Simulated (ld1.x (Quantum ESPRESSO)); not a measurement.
## einsteinium: excitation energies, all-electron against TM

| Item | Value |
| --- | --- |
| Element | einsteinium |
| Generator | ld1.x (Quantum ESPRESSO) 7.5 |
| Type | norm-conserving Troullier–Martins (Kleinman–Bylander form) |
| Functional | Wu–Cohen |
| Relativity | scalar-relativistic |
| Frozen core | [Xe] 4f14 5d10 |
| Valence charge | 21 |
| Reference configuration | 5f11 6s2 6p6 6d0 7s2 7p0 |
| Partial waves | 6p (bound): rc 2.60 bohr; 6d (bound, empty): rc 3.30 bohr; 5f (bound): rc 1.10 bohr; 6s (bound): rc 1.25 bohr |
| Local potential | the s channel |
| Core correction | a·sin(br)/r model core, default radius (core density twice the valence density) |

Occupied shells without a wave of their own: 7s. They enter only through the test configuration that unscreens the potential, and ld1.x also counts them in the model core charge.

Energies are relative to the spin-unpolarised reference configuration 5f11 6s2 6p6 6d0 7s2 7p0; without spin polarisation the order of configurations can differ from experiment. Not all tests gave a result: 2 of 7 tests not solved or not reliable. Left out of the table: 5f10 6s2 6p6 6d0 7s0 7p0 (solver errors, printed error -1.2 eV); 5f10 6s2 6p6 6d1 7s1 7p0 (solver errors, printed error -149 meV).

ld1.x takes every shell without a wave as core, so the model core holds the 7s electrons as well and exchange and correlation see them twice. This cancels in the reference configuration, but the file is broken for other ones, and its errors say nothing about a proper core correction.

```csv
valence configuration,charge,ΔE all-electron (eV),error AE − PS (meV)
5f11 6s2 6p6 6d0 7s1 7p0,+1,6.660,-258
5f11 6s2 6p6 6d0 7s0 7p0,+2,19.000,-967
5f11 6s2 6p6 6d0 7s0 7p2,0,6.993,-320
5f12 6s2 6p6 6d0 7s0 7p0,+1,6.504,-656
5f9 6s2 6p6 6d0 7s0 7p0,+4,87.392,-1303
```

Levels in the configuration 5f11 6s2 6p6 6d0 7s1 7p0:

```json
{"level": "5f", "all-electron (eV)": "-11.278", "pseudo (eV)": "-11.456"}
{"level": "6s", "all-electron (eV)": "-65.003", "pseudo (eV)": "-65.178"}
{"level": "6p", "all-electron (eV)": "-31.349", "pseudo (eV)": "-31.505"}
{"level": "7s", "all-electron (eV)": "-9.391", "pseudo (eV)": "-9.881"}
```

Cost: the calculation behind this needed 2.7 s (wall time) on one thread (processor not recorded).
